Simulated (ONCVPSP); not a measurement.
Scattering properties, ONCV potential for francium

francium (Fr), optimised norm-conserving Vanderbilt (ONCV), made with ONCVPSP 4.0.1 (PBE, scalar-relativistic). Core [Xe] 4f14 5d10, reference 6s2 6p6 7s1. Waves: 6s+7s: rc 3.05 bohr, ncon 4, nbas 8, qcut 3 1/bohr, 2 projectors; 6p: rc 2.65 bohr, ncon 4, nbas 8, qcut 6 1/bohr, 2 projectors, debl 0.2 Ha; d scattering state at 0.02 Ha: rc 3.30 bohr, ncon 3, nbas 6, qcut 3.4 1/bohr, 2 projectors, debl 2.9 Ha. Local part: polynomial inside 2.50 bohr (lpopt 4, dvloc0 0 Ha). Core correction: Teter function, fcfact 6, rcfact 1.8.

In the p channel the program set the typed energies aside and used -0.449, 0.250 Ha. In the d channel the program set the typed energies aside and used 0.050, 2.950 Ha.

The phase is arctan(r·R′/R) of the radial function R(r), unwrapped; energies in Ha, scanned from -3 to 5 Ha. A pole is an energy at which the radial function vanishes at the test radius. The pseudo phase is shifted by a multiple of π to meet the all-electron one at the reference energy, and phase errors are pseudo minus all-electron; the curves can meet again beyond the range given. Levels narrower than the energy grid can be missing from the lists of poles. n/a: not evaluated, since a narrow level or a reset projector energy made the automatic matching unsafe.

**Question.** For each channel, where are the poles, and over which energies does the pseudopotential scatter like the atom?

**Answer.**

| channel | radius (bohr) | reference energy (Ha) | poles, all-electron | poles, pseudo | unbroken range about the reference energy with phases within 0.05 rad | phase error 1 Ha above the reference energy (rad) |
| --- | --- | --- | --- | --- | --- | --- |
| s | 3.09 | -0.08 | -0.96, 1.76 | -0.96, 1.85, 3.61 | below 3.0 | +0.007 |
| p | 2.70 | -0.45 | 0.08, 4.06 | 0.08, 3.96 | the whole range | -0.000 |
| d | 3.34 | 0.05 | 0.63, 3.16 | 0.62, 3.16 | n/a | n/a |

Note: no bound ghost flagged; GHOST(+) flagged for s at 94.7 eV.

Phases in the p channel:

```tsv
E (Ha)	all-electron	pseudo
-2.98	1.367	1.367
-2.54	1.339	1.339
-2.10	1.297	1.297
-1.66	1.219	1.219
-1.22	1.023	1.023
-0.78	-0.039	-0.039
-0.34	-1.329	-1.329
0.10	-1.578	-1.578
0.54	-1.714	-1.714
0.98	-1.888	-1.888
1.42	-2.417	-2.422
1.86	-3.966	-3.978
2.30	-4.423	-4.429
2.74	-4.561	-4.565
3.18	-4.630	-4.635
3.62	-4.676	-4.682
4.06	-4.712	-4.721
4.50	-4.746	-4.761
4.94	-4.783	-4.814
```

Timing: the ONCVPSP run behind this took 7.2 s of wall time on one thread (processor not recorded).
